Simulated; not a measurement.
Reaction (formal exchange of groups at the Sn–Ga bond): `F[CH2][GaH][SnH3]` + `COCS` → `SC[O][SnH3]` + `[CH3][GaH][CH2]F`

Calculated with an electronic-structure code (gas phase, PBE0-D4/def2-TZVP geometries, no zero-point term in ΔE). CCSD(T)/CBS is the MP2 limit (def2-TZVPP, def2-QZVPP) plus CCSD(T) − MP2 in def2-TZVPP, frozen cores. This one scheme is used for every species. DFT in def2-TZVPP. B3LYP here is the variant with VWN-RPA as its local correlation; programs differ in this. Elements past krypton have def2 core potentials. For Ga, Sn outer-core shells are correlated without core-valence functions, which leaves a few kJ/mol of doubt a bond. Scalar relativity is left out up to krypton. Each species was taken in one conformer, which may not be the lowest.

```csv
level,ΔE (eV)
PBE-D4,-0.32
B3LYP-D4,-0.35
ωB97X-V,-0.41
B3LYP,-0.32
```

(1) What does CCSD(T)/CBS give? (Best estimate.)

Largest T1 diagnostic among the species: 0.014.

Answers

(1) The program gave: -0.48 eV. The listed levels differ from it by 0.16, 0.13, 0.07, 0.16 eV.

In def2-TZVPP, CCSD(T) changes the Hartree–Fock value by −0.12 eV (the triples alone add −0.03 eV) and MP2 changes it by −0.20 eV. The D4 term adds −0.04 eV with B3LYP and −0.02 eV with PBE0; it sums over pairs of atoms, weighted by their polarisabilities, and B3LYP, whose exchange is more repulsive, gets the larger term.

CCSD(T)/CBS has its own doubt, a few kJ/mol and more with outer-core shells, so smaller differences from it don't rank the levels.

Wall-clock times of runs on species here (10 atoms): PBE-D4/def2-TZVPP single point (4 runs), 1.9 to 4.9 s each on 2 to 4 threads; PBE0-D4/def2-TZVP vibrational analysis, 5.2 min on 2 threads. They ran on various AMD EPYC, Arm Neoverse and Intel Xeon processors. The hosts were shared, so the times are rough. The program was a development build.
